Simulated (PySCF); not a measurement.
Bonds: Ga1-S2, Ga1-C5, Ga1-C9, Ga1-C13. S2 carries H3, H4; C5 carries H6, H7, H8; C9 carries H10, H11, H12; C13 carries H14, H15, H16.

Geometry: PBE0-D3(BJ)/def2-SVP; GIAO absolute shieldings from PySCF 2.14.0 with density-fitted response routines, gas phase, non-relativistic, averaged over equivalent atoms.

At PBE/pcSseg-1 (pcSseg-2 on Ga) (193 basis functions, 24 s wall time on 1 thread of an AMD EPYC 9R45 96-Core, shared host):
```json
{"atoms": "Ga1", "σ (ppm)": "1151.0"}
{"atoms": "S2", "σ (ppm)": "640.2"}
{"atoms": "H3/H4", "σ (ppm)": "29.57"}
{"atoms": "H6/H7/H8/H10/H11/H12/H14/H15/H16", "σ (ppm)": "31.35"}
{"atoms": "C5/C9/C13", "σ (ppm)": "182.6"}
```

Question: Estimate the result of repeating the calculation with B3LYP/pcSseg-1 (pcSseg-2 on Ga).

Answer: 
```csv
atoms,σ at B3LYP/pcSseg-1 (pcSseg-2 on Ga),change
Ga1,1197.0,+46.0
S2,634.3,-5.9
H3/H4,29.74,+0.17
H6/H7/H8/H10/H11/H12/H14/H15/H16,31.57,+0.22
C5/C9/C13,182.5,-0.1
```

The largest change is at Ga1 (Ga bonded to 3 C, S). Cost: 193 basis functions, 15 s wall time on 1 thread of an AMD EPYC 9R45 96-Core, shared host.

Relativistic effects, spin–orbit coupling among them, are left out; they matter for Ga and for the light atoms bonded to it.
